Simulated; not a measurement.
System: C₂H₁₁NSi₂ (charge 0, singlet). SMILES: N([SiH](C)C)[SiH3]

Atoms: Si1, C2, C3, N4, Si5, H6, H7, H8, H9, H10, H11, H12, H13, H14, H15, H16. Bonds: Si1-C2, Si1-C3, Si1-N4, Si1-H6, C2-H7, C2-H8, C2-H9, C3-H10, C3-H11, C3-H12, N4-Si5, N4-H13, Si5-H14, Si5-H15, Si5-H16.

Optimised bond lengths (Å) and angles (degrees) at several levels: HF/def2-TZVP with the program; SVWN5/def2-TZVP with the program; PBE/def2-TZVP with the program; r2SCAN/def2-TZVP with the program; B3LYP-D3(BJ)/def2-TZVP with the program; PBE0/def2-TZVP with the program; wB97X-V/def2-TZVP with the program.

```json
[
 {"coordinate": "Si1-C2", "HF/def2-TZVP": "…", "SVWN5/def2-TZVP": "1.853", "PBE/def2-TZVP": "1.879", "r2SCAN/def2-TZVP": "1.867", "B3LYP-D3(BJ)/def2-TZVP": "1.872", "PBE0/def2-TZVP": "1.868", "wB97X-V/def2-TZVP": "1.871"},
 {"coordinate": "Si1-C3", "HF/def2-TZVP": "…", "SVWN5/def2-TZVP": "1.853", "PBE/def2-TZVP": "1.878", "r2SCAN/def2-TZVP": "1.866", "B3LYP-D3(BJ)/def2-TZVP": "1.871", "PBE0/def2-TZVP": "1.867", "wB97X-V/def2-TZVP": "1.870"},
 {"coordinate": "Si1-N4", "HF/def2-TZVP": "1.729", "SVWN5/def2-TZVP": "1.729", "PBE/def2-TZVP": "1.750", "r2SCAN/def2-TZVP": "1.737", "B3LYP-D3(BJ)/def2-TZVP": "1.738", "PBE0/def2-TZVP": "1.736", "wB97X-V/def2-TZVP": "1.738"},
 {"coordinate": "Si1-H6", "HF/def2-TZVP": "…", "SVWN5/def2-TZVP": "1.505", "PBE/def2-TZVP": "1.505", "r2SCAN/def2-TZVP": "1.495", "B3LYP-D3(BJ)/def2-TZVP": "1.489", "PBE0/def2-TZVP": "1.495", "wB97X-V/def2-TZVP": "1.493"},
 {"coordinate": "C2-H7", "HF/def2-TZVP": "…", "SVWN5/def2-TZVP": "1.103", "PBE/def2-TZVP": "1.101", "r2SCAN/def2-TZVP": "1.094", "B3LYP-D3(BJ)/def2-TZVP": "1.093", "PBE0/def2-TZVP": "1.094", "wB97X-V/def2-TZVP": "1.095"},
 {"coordinate": "C2-H9", "HF/def2-TZVP": "…", "SVWN5/def2-TZVP": "1.102", "PBE/def2-TZVP": "1.100", "r2SCAN/def2-TZVP": "1.093", "B3LYP-D3(BJ)/def2-TZVP": "1.092", "PBE0/def2-TZVP": "1.093", "wB97X-V/def2-TZVP": "1.095"},
 {"coordinate": "N4-Si5", "HF/def2-TZVP": "…", "SVWN5/def2-TZVP": "1.719", "PBE/def2-TZVP": "1.738", "r2SCAN/def2-TZVP": "1.725", "B3LYP-D3(BJ)/def2-TZVP": "1.727", "PBE0/def2-TZVP": "1.724", "wB97X-V/def2-TZVP": "1.727"},
 {"coordinate": "N4-H13", "HF/def2-TZVP": "…", "SVWN5/def2-TZVP": "1.020", "PBE/def2-TZVP": "1.019", "r2SCAN/def2-TZVP": "1.012", "B3LYP-D3(BJ)/def2-TZVP": "1.010", "PBE0/def2-TZVP": "1.010", "wB97X-V/def2-TZVP": "1.011"},
 {"coordinate": "C2-Si1-C3", "HF/def2-TZVP": "…", "SVWN5/def2-TZVP": "111.9", "PBE/def2-TZVP": "112.1", "r2SCAN/def2-TZVP": "111.8", "B3LYP-D3(BJ)/def2-TZVP": "111.5", "PBE0/def2-TZVP": "111.9", "wB97X-V/def2-TZVP": "111.5"},
 {"coordinate": "C2-Si1-N4", "HF/def2-TZVP": "…", "SVWN5/def2-TZVP": "110.9", "PBE/def2-TZVP": "109.9", "r2SCAN/def2-TZVP": "110.2", "B3LYP-D3(BJ)/def2-TZVP": "110.6", "PBE0/def2-TZVP": "110.3", "wB97X-V/def2-TZVP": "110.6"}
]
```

Problem. Fill in the missing entries.

Solution. 
- Si1-C2, HF/def2-TZVP: 1.876
- Si1-C3, HF/def2-TZVP: 1.875
- Si1-H6, HF/def2-TZVP: 1.484
- C2-H7, HF/def2-TZVP: 1.086
- C2-H9, HF/def2-TZVP: 1.086
- N4-Si5, HF/def2-TZVP: 1.717
- N4-H13, HF/def2-TZVP: 0.998
- C2-Si1-C3, HF/def2-TZVP: 111.4
- C2-Si1-N4, HF/def2-TZVP: 110.5
